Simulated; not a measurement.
Gas-phase electronic energies from the program, PBE0-D4/def2-TZVP geometries. CCSD(T)/CBS is the MP2 limit (def2-TZVPP, def2-QZVPP) plus CCSD(T) − MP2 in def2-TZVPP, frozen cores. DFT in def2-TZVPP. B3LYP here is the variant with VWN-RPA as its local correlation; programs differ in this. HSE06 is defined as in plane-wave codes. For Br outer-core shells are correlated without core-valence functions, which leaves a few kJ/mol of doubt a bond. Scalar relativity is left out up to krypton. One conformer a species, not always the lowest.

Consider the ligand exchange at the Si–O bond: `[CH3][AlH][O][SiH3]` + `O[SiH](O)Br` → `O[SiH](Br)O[SiH3]` + `[CH3][AlH][OH]`.

`[CH3][AlH][O][SiH3]`:

```xyz
11

C    -1.405    0.060    1.703
Al    0.089   -0.868    0.879
O     0.732   -0.296   -0.573
Si    1.131    0.445   -1.958
H    -1.974    0.654    0.984
H    -1.045    0.746    2.478
H    -2.090   -0.636    2.196
H     0.783   -2.150    1.494
H     2.400    1.201   -1.786
H     0.066    1.400   -2.373
H     1.313   -0.556   -3.044
```

`O[SiH](O)Br`:

Z-matrix (Å, degrees):
```
Si
O 1 1.631
Br 1 2.230 2 107.4
O 1 1.621 2 109.9 3 -121.9
H 1 1.469 2 113.6 3 119.3
H 2 0.958 1 117.9 3 -25.3
H 4 0.959 1 118.6 2 53.3
```

`O[SiH](Br)O[SiH3]`:

Z-matrix (Å, degrees):
```
Si
Br 1 2.228
O 1 1.616 2 107.5
O 1 1.623 2 109.8 3 122.8
H 1 1.468 2 109.6 3 -120.2
Si 3 1.645 1 145.6 2 1.0
H 4 0.959 1 119.3 2 -48.7
H 6 1.484 3 109.9 1 64.7
H 6 1.483 3 110.2 1 -56.2
H 6 1.482 3 107.3 1 -176.0
```

`[CH3][AlH][OH]`:

```xyz
8

C     0.842    0.945   -0.067
Al   -0.333   -0.543    0.348
O    -1.396   -1.071   -0.870
H     0.631    1.803    0.579
H     0.736    1.271   -1.104
H     1.890    0.681    0.102
H    -0.364   -1.291    1.750
H    -2.006   -1.795   -0.739
```

| level | ΔE (kcal/mol) | difference from CCSD(T)/CBS |
| --- | --- | --- |
| PBE0-D4 | 1.2 | 0.6 |
| B3LYP-D4 | 0.8 | 0.2 |
| r2SCANh-D4 | 1.4 | 0.8 |
| HSE06-D4 | 1.2 | 0.6 |
| PBE | 1.5 | 0.9 |
| revPBE | 1.8 | 1.2 |
| HSE06 | 1.7 | 1.1 |
| SCS-MP2/def2-TZVPP | 1.0 | 0.4 |
| MP2/def2-QZVPP | 0.6 | 0.0 |
| CCSD/CBS(def2) | 0.8 | 0.2 |
| CCSD(T)/CBS | 0.6 | 0 |

Largest T1 diagnostic among the species: 0.011.

Leaving LDA and LC-ωPBE aside and taking each functional with its dispersion term where it has one, the values, not all of them listed here, spread over 1.0 kcal/mol, from BLYP-D4 to B97M-V. The D4 term adds −0.9 kcal/mol with B3LYP and −0.5 kcal/mol with PBE0; it sums over pairs of atoms, weighted by their polarisabilities, and B3LYP, whose exchange is more repulsive, gets the larger term.

CCSD(T)/CBS has its own doubt, a few kJ/mol and more with outer-core shells, so smaller differences from it don't rank the levels.

Wall-clock times of runs on species here (7 to 11 atoms): BLYP-D4/def2-TZVPP single point (4 runs), 1.9 to 3.8 s each; PBE0-D4/def2-TZVPP single point (4 runs), 3.3 to 6 s each; B3LYP-D4/def2-TZVPP single point (4 runs), 4.4 to 9 s each; B97M-V/def2-TZVPP single point (4 runs), 7 to 12 s each; PBE0-D4/def2-TZVP relaxation (4 runs), 19 s to 4.5 min each; PBE0-D4/def2-TZVP vibrational analysis (4 runs), 98 s to 3.6 min each. They ran on 2 to 4 threads of AMD EPYC 7B13 (where recorded). Some hosts were shared, and the program was a development build.
